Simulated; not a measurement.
Reactions of C$_{3}$H$_{6}$Si, SMILES `CC#C[SiH3]`.

Program: an electronic-structure code. Geometries: PBE0-D4/def2-TZVP. ΔE: electronic, gas phase. CBS: MP2 limit from def2 TZ/QZ plus the TZ coupled-cluster correction, frozen cores. This one scheme is used for every species, atoms too. Functionals use def2-TZVPP. B3LYP here is the variant with VWN-RPA as its local correlation; programs differ in this. Open shells (•) are unrestricted, without spin–orbit coupling. Spin–orbit coupling would lower the free atoms: a little for C, Si. def2 core potentials past Kr. For Br, Ge, Hf outer-core shells are correlated without core-valence functions, so the limit isn't a true one: a few kJ/mol of doubt a bond, and 10 to 20 or more in all where bonds break to atoms. Scalar relativity is left out up to krypton. One conformer a species, not always the lowest.

| reaction | B3LYP-D4 (kJ/mol) | B2PLYP (kJ/mol) | CCSD(T)/CBS(def2) (kJ/mol) |
| --- | --- | --- | --- |
| `CC#C[SiH3]` + `C[SiH2]O` → `C[SiH2]O[SiH3]` + `C#CC` | -68 | -66 | -67 |
| `CC#C[SiH3]` → `C#CC` + `[SiH2]` | 272 | 274 | 275 |
| `CC#C[SiH3]` + `BC(=C)S` → `BC(=C)SC` + `C#C[SiH3]` | 38 | 38 | 32 |
| `CC#C[SiH3]` + `[OH][GeH3]` → `CC#C[O][GeH3]` + SiH₄ | 114 | 122 | 130 |
| `CC#C[SiH3]` + `CBr` → `[SiH3]C#CCBr` + CH₄ | 2 | 4 | 4 |
| `CC#C[SiH3]` + `[CH2]1[O][AlH][GeH2]1` → `[CH3][GeH]1[CH2][O][AlH]1` + `C#C[SiH3]` | 6 | 4 | -3 |
| `CC#C[SiH3]` + `[NH2][AlH2]` → `[AlH2][NH]C#C[SiH3]` + CH₄ | 8 | 14 | 20 |
| `CC#C[SiH3]` + `C[O][Hf]([NH2])([OH])[OH]` → `C[O][Hf]([NH2])([OH])[O][SiH3]` + `C#CC` | -78 | -80 | -79 |
| `CC#C[SiH3]` → 3 C• + 6 H• + Si• | 3872 | 3839 | 3863 |
| `CC#C[SiH3]` + `C=N` → `C=NC#CC` + SiH₄ | 70 | 78 | 89 |

Largest T1 diagnostic: 0.015, for `C[O][Hf]([NH2])([OH])[OH]`.

Wall-clock times of runs on species here (3 to 16 atoms): PBE0-D4/def2-TZVPP single point (22 runs), 0.25 to 7.5 s each on 2 to 4 threads, plus one NVIDIA H100 GPU for 2 of the runs; PBE0-D4/def2-TZVP vibrational analysis (18 runs), 0.9 s to 6.1 min each on 2 to 4 threads, plus one NVIDIA H100 GPU for 2 of the runs. They ran on various AMD EPYC, Arm Neoverse and Intel Xeon processors (where recorded). Some hosts and some GPUs were shared, and the program was a development build.
